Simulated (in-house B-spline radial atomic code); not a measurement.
Ionisation energies with and without relativity, with size and susceptibility from the Dirac run. Dirac energy differences include first-order Breit, QED and recoil terms. NIST's values go from ground level to ground level; the uncertainty of those that are theory runs from under 0.1 % in few-electron ions to several per cent in heavy many-electron ones. Computed with a B-spline radial code for spherical atoms: non-relativistic Hartree-Fock and Dirac-Hartree-Fock, averages of the configuration (point nuclei without relativity, finite nuclei with it).

```csv
ion,configuration,configuration after,ionisation non-relativistic (eV),ionisation Dirac Breit and QED (eV),tabulated value (eV),tabulated kind,radius at density 0.001 (bohr),diamagnetic susceptibility (10⁻⁶ cm³/mol)
F3+,[He] 2s2 2p2,[He] 2s2 2p1,85.18,85.17,87.175,semi-empirical,2.236,-2.8289
Sc3+,[Ne] 3s2 3p6,[Ne] 3s2 3p5,72.48,72.49,73.4894,measured,2.722,-9.9259
Se3+,[Ar] 3d10 4s2 4p1,[Ar] 3d10 4s2,41.72,41.81,42.947,measured,3.303,-14.768
Kr3+,[Ar] 3d10 4s2 4p3,[Ar] 3d10 4s2 4p2,48.76,48.87,50.85,measured,3.273,-16.771
At3+,[Xe] 4f14 5d10 6s2 6p2,[Xe] 4f14 5d10 6s2 6p1,35.74,36.67,39.65,semi-empirical,3.791,-37.221
Hs3+,[Rn] 5f14 6d4 7s1,[Rn] 5f14 6d4,-,36.05,37.7,semi-empirical,3.798,-43.816
```

Timing: 23 timed runs behind this took 0.02 to 2.3 s of wall time each (median 0.8 s), on one thread (processor not recorded).
